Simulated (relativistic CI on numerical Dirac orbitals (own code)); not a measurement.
# Forbidden lines of Ts LI

Method of calculation: Dirac-Coulomb-Breit CI, separate exchange-only KLI orbitals for each configuration, a model potential for QED, unscaled Slater integrals (own radial code, finite nucleus).

Configuration list (outside the closed core [Kr] 4d10): 4f14.5s2.5p5, 4f14.5s2.5p4.5d, 4f14.5s.5p6, 4f14.5s2.5p4.5f, 4f14.5s.5p5.5d, 4f14.5s2.5p4.5g, 4f14.5s.5p5.5f, 4f14.5s2.5p3.5d.5f, 4f14.5s2.5p4.6s, 4f14.5s.5p5.5g, 4f13.5s2.5p6, 4f14.5s.5p4.5d2. Double excitations out of closed p, d and f shells are left out; levels of such configurations are missing from the list, as are those of other unlisted configurations, and high levels can miss mixing partners.

```
λ vac (nm)                       Lower                           Upper  Type   A (s⁻¹)  log gf
    1.7285  4f14.5s2.5p4.5d 4P_1/2 [4]    4f14.5s.5p4.5d2 4P_5/2 [179]    E2  1.00e+09   -3.57
    1.7852  4f14.5s2.5p4.5d 4D_5/2 [3]    4f14.5s.5p4.5d2 2D_3/2 [176]    E2  1.86e+09   -3.45
    1.7888  4f14.5s2.5p4.5d 2F_7/2 [5]    4f14.5s.5p4.5d2 2D_3/2 [176]    E2  2.20e+09   -3.38
    1.8084  4f14.5s2.5p4.5d 4D_5/2 [3]    4f14.5s.5p4.5d2 4F_3/2 [172]    E2  2.50e+09   -3.31
    1.8087  4f14.5s2.5p4.5d 4D_3/2 [2]    4f14.5s.5p4.5d2 4D_1/2 [170]    E2  3.94e+09   -3.41
    1.8103  4f14.5s2.5p4.5d 2F_7/2 [5]    4f14.5s.5p4.5d2 2G_7/2 [174]    E2  2.90e+09   -2.94
    1.8136  4f14.5s2.5p4.5d 2F_7/2 [5]    4f14.5s.5p4.5d2 2F_5/2 [171]    E2  1.60e+09   -3.33
    1.8144  4f14.5s2.5p4.5d 2D_3/2 [6]    4f14.5s.5p4.5d2 4P_1/2 [175]    E2  3.57e+09   -3.45
    1.8300  4f14.5s2.5p4.5d 4D_3/2 [2]    4f14.5s.5p4.5d2 4P_5/2 [164]    E2  1.31e+09   -3.40
    1.8357  4f14.5s2.5p4.5d 2D_3/2 [6]    4f14.5s.5p4.5d2 2F_5/2 [173]    E2  3.31e+09   -3.00
    1.8381  4f14.5s2.5p4.5d 2D_3/2 [6]    4f14.5s.5p4.5d2 2F_5/2 [171]    E2  1.51e+09   -3.34
    1.8496  4f14.5s2.5p4.5d 4D_5/2 [3]    4f14.5s.5p4.5d2 4F_9/2 [162]    E2  1.79e+09   -3.04
    1.8526  4f14.5s2.5p4.5d 4D_3/2 [2]    4f14.5s.5p4.5d2 4F_7/2 [158]    E2  1.83e+09   -3.12
    1.8534  4f14.5s2.5p4.5d 2F_7/2 [5]    4f14.5s.5p4.5d2 4F_9/2 [162]    E2  3.10e+09   -2.80
    1.8621  4f14.5s2.5p4.5d 4D_5/2 [3]    4f14.5s.5p4.5d2 4F_7/2 [158]    E2  1.04e+09   -3.36
    1.8705  4f14.5s2.5p4.5d 4F_9/2 [8]   4f14.5s.5p4.5d2 6G_11/2 [178]    E2  1.46e+09   -3.04
    2.4791  4f14.5s2.5p4.5d 4D_5/2 [3]  4f14.5s2.5p3.5d.5f 2F_7/2 [73]    E2  1.41e+09   -2.98
    2.4843  4f14.5s2.5p4.5d 4D_5/2 [3]  4f14.5s2.5p3.5d.5f 2G_9/2 [72]    E2  1.84e+09   -2.77
    2.4878  4f14.5s2.5p4.5d 4D_3/2 [2]  4f14.5s2.5p3.5d.5f 2G_7/2 [66]    E2  1.36e+09   -3.00
    2.4947  4f14.5s2.5p4.5d 2D_3/2 [6]  4f14.5s2.5p3.5d.5f 2D_3/2 [81]    E2  1.41e+09   -3.28
```

Terms are leading LS components. Brackets give the number of a level in order of energy, since labels repeat. The list gives strong lines, with weight on those to low levels, among the lowest 200 of 746 levels, so that lines to higher ones, which can be the strongest, are missing. Levels whose partners in the same complex of configurations lie outside the list can be far off, and so can their lines. Rates are taken at the computed energies, electric ones in the length gauge.

At this charge energies of transitions that change n are usually good to better than 1 %, and those within a shell (Δn = 0) to a few per cent.

LS names give the leading component of a level, which can be under half, so a name can repeat, a term be missing and a line seem to break the LS rules.

Time and hardware: the run behind this took 1.6 s of wall time on one thread of Arm Neoverse N1. The host was shared with other jobs, which can slow a run.
